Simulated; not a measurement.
`[SiH3][SiH]1OC[SiH2]1`, relaxed with RKS PBE-D4/def2-SVP in the Gaussian-basis code of the program from a rough embedded geometry. The force threshold is 0.03 eV/Å; the program also tests the step.

Total charge 0; spin multiplicity 1.

Start:

```xyz
13

Si   -0.715   -0.915    1.802
Si   -0.391    0.838    0.506
O    -1.179    0.738   -0.943
C    -0.110    0.044   -1.798
Si    1.371    0.655   -0.784
H     0.299   -0.952    2.970
H    -0.491   -2.216    1.077
H    -2.027   -0.959    2.428
H    -0.598    2.136    1.103
H    -0.173    0.305   -2.818
H    -0.327   -1.093   -1.717
H     1.973    1.877   -1.384
H     2.368   -0.458   -0.442
```

(1) How much energy does the relaxation release, and in how many steps? (Estimate.)

(2) Which bonds change most? (Estimate.)

(3) Give the relaxed structure. (Best estimate.)

Answers

(1) The program gave: 72.66 kJ/mol, in 13 steps, 2 of them rejected.

(2) The program gave: Si2–Si5 from 2.191 to 2.346 Å; Si1–Si2 from 2.204 to 2.355 Å; O3–C4 from 1.535 to 1.451 Å; Si2–O3 from 1.653 to 1.722 Å.

(3) Computed: 
```xyz
13

Si   -0.734   -0.962    2.135
Si   -0.385    0.703    0.507
O    -1.192    0.346   -0.972
C    -0.150    0.175   -1.967
Si    1.463    0.525   -0.927
H     0.073   -0.630    3.366
H    -0.279   -2.298    1.608
H    -2.186   -1.063    2.522
H    -0.776    2.056    1.055
H    -0.303    0.889   -2.808
H    -0.186   -0.854   -2.394
H     2.240    1.751   -1.331
H     2.415   -0.636   -0.794
```
